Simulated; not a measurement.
`[CH3][Al]([NH2])[AlH2]` + H₂S → `[CH3][Al]([NH2])[SH]` + `[AlH3]` at 500 K and 1 bar (cleavage of the Al–Al bond).

Program: an electronic-structure code. Geometries: PBE0-D4/def2-TZVP. ΔE: electronic, gas phase. CCSD(T)/CBS adds triple-zeta CCSD(T) − MP2 to the extrapolated MP2 energy (def2 sets, frozen cores). This one scheme is used for every species. One conformer a species, not always the lowest.

| species | CCSD(T)/CBS energy (Eh) | H − E (kJ/mol) | S (J/(mol·K)) |
| --- | --- | --- | --- |
| `[CH3][Al]([NH2])[AlH2]` | -581.02251 | 250.4 | 460.8 |
| H₂S | -398.97279 | 57.0 | 224.0 |
| `[CH3][Al]([NH2])[SH]` | -736.25800 | 235.0 | 427.2 |
| `[AlH3]` | -243.78045 | 68.7 | 232.2 |

H − E and S are ideal-gas, rigid-rotor, harmonic terms from PBE0-D4/def2-TZVP, for one conformer and one mirror image of each species. 1 Eh = 2625.50 kJ/mol, R = 8.31446 J/(mol·K).

**Question.** By hand: ΔE, ΔH, ΔS and ΔG.

**Answer.** ΔE = (-736.25800) + (-243.78045) − (-581.02251) − (-398.97279) = -0.04315 Eh = -113.3 kJ/mol. Δ(H − E) = 235.0 + 68.7 − 250.4 − 57.0 = -3.7, so ΔH = -117.0 kJ/mol. ΔS = 427.2 + 232.2 − 460.8 − 224.0 = -25.4 J/(mol·K). ΔG = -117.0 − 500 × (-25.4)/1000 = -104.3 kJ/mol.

**Question.** By hand: the equilibrium constant, and the temperature at which ΔG would vanish if ΔH and ΔS stayed fixed.

**Answer.** log₁₀ K = −ΔG/(RT ln 10) = 10.9. ΔG = 0 at ΔH/ΔS = 4606 K, far beyond where these terms or the molecules hold.

ΔH outweighs TΔS. A doubt of 5 kJ/mol in ΔE shifts log₁₀ K by 0.5 here. Other conformers and mirror images would add mixing entropy, several J/(mol·K) or more a flexible species. Modes under 60 cm⁻¹, often nearly free rotors, make the harmonic entropy too high. These are equilibria of isolated gas molecules and say nothing of rates. Largest T1 diagnostic: 0.011 (customary marks: 0.02 for closed shells, 0.045 for open ones).

Wall-clock times of runs on species here (3 to 11 atoms): PBE0-D4/def2-TZVP relaxation (4 runs), 0.6 s to 3.3 min each; PBE0-D4/def2-TZVP vibrational analysis (4 runs), 2.9 s to 3.5 min each. They ran on 2 threads of Arm Neoverse V2 (where recorded). Some hosts were shared with other jobs. The program was a development build.
